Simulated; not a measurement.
Reactions of `C[CH2][Al]([OH])[F]`.

Isolated molecules relaxed with PBE0-D4/def2-TZVP; ΔE leaves out vibrations. CCSD(T)/CBS is the MP2 limit (def2-TZVPP, def2-QZVPP) plus CCSD(T) − MP2 in def2-TZVPP, frozen cores. This one scheme is used for every species. For K outer-core shells are correlated without core-valence functions, which leaves a few kJ/mol of doubt a bond. Scalar relativity is left out up to krypton. One conformer a species, not always the lowest.

Question: Order these by ΔE at CCSD(T)/CBS, lowest first. (Best estimate.)
A. `C[CH2][Al]([OH])[F]` + CH₃NH₂ → `C[NH][Al]([OH])[F]` + `CC`
B. `C[CH2][Al]([OH])[F]` + H₂S → `[OH][Al]([F])[SH]` + `CC`
C. `C[CH2][Al]([OH])[F]` + `C#C[SiH3]` → `CC#C[SiH3]` + `[CH3][Al]([OH])[F]`
D. `C[CH2][Al]([OH])[F]` + `[OH][K]` → `C[O][K]` + `[CH3][Al]([OH])[F]`

Answer: B (-27.8 kcal/mol), A (-22.9 kcal/mol), C (-10.4 kcal/mol), D (+9.2 kcal/mol).

Largest T1 diagnostic: 0.013, for `C#C[SiH3]`.

Wall times of runs on species here: PBE0-D4/def2-TZVP vibrational analysis (10 runs), 2.9 s to 2.7 min each. They ran on 2 to 4 threads of Arm Neoverse V1 or Arm Neoverse V2 (where recorded). Some shared hosts; development build.
